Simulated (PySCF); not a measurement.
Molecular orbitals of ThS

PBE0 at R = 2.368 Å; PySCF, spin-free X2C with a Gaussian nucleus, basis sets Th ANO-RCC-VDZP, S ANO-RCC-VDZP. State: singlet, about 0.2 electrons in the 5f shell (Mulliken). Only the outer orbitals are listed, counted within each symmetry.

```json
{"orbital": "18σ", "occ.": "2", "ε (eV)": "-26.22", "on Th (%)": "91", "main shells (%)": "91 Th p"}
{"orbital": "10π", "occ.": "2", "ε (eV)": "-25.72", "on Th (%)": "100", "main shells (%)": "100 Th p"}
{"orbital": "10π", "occ.": "2", "ε (eV)": "-25.72", "on Th (%)": "100", "main shells (%)": "100 Th p"}
{"orbital": "19σ", "occ.": "2", "ε (eV)": "-17.27", "on Th (%)": "16", "main shells (%)": "84 S s"}
{"orbital": "20σ", "occ.": "2", "ε (eV)": "-7.61", "on Th (%)": "28", "main shells (%)": "68 S p, 19 Th d"}
{"orbital": "11π", "occ.": "2", "ε (eV)": "-7.36", "on Th (%)": "28", "main shells (%)": "72 S p, 22 Th d"}
{"orbital": "11π", "occ.": "2", "ε (eV)": "-7.36", "on Th (%)": "28", "main shells (%)": "72 S p, 22 Th d"}
{"orbital": "21σ", "occ.": "2", "ε (eV)": "-5.00", "on Th (%)": "100", "main shells (%)": "79 Th s, 18 Th d"}
{"orbital": "5δ", "occ.": "0", "ε (eV)": "-2.50", "on Th (%)": "100", "main shells (%)": "99 Th d"}
{"orbital": "5δ", "occ.": "0", "ε (eV)": "-2.50", "on Th (%)": "100", "main shells (%)": "99 Th d"}
{"orbital": "12π", "occ.": "0", "ε (eV)": "-1.92", "on Th (%)": "91", "main shells (%)": "57 Th d, 26 Th p, 8 S p"}
```

Question: Which are the highest filled and the lowest empty level, where do they sit, and how wide is the gap?

Answer: Highest filled 21σ at -5.00 eV (in %: 79 Th s, 18 Th d); lowest empty 5δ at -2.50 eV (in %: 99 Th d); the gap at PBE0 is 2.50 eV.

| Item | Value |
| --- | --- |
| bond order (Mayer) | 2.60 |
| ⟨S²⟩ | 0.000 |
| charge on Th (Mulliken, basis-dependent) | 0.21 |
| charge on Th (Löwdin, basis-dependent) | -0.21 |
| dipole moment (positive dipole means Th(−)S(+)) | -4.62 D |
| polarisability along the bond | 142.9 bohr³ |
| polarisability across the bond | 138.5 bohr³ |

Spin–orbit coupling is left out, which matters for elements this heavy, above all for dissociation energies.
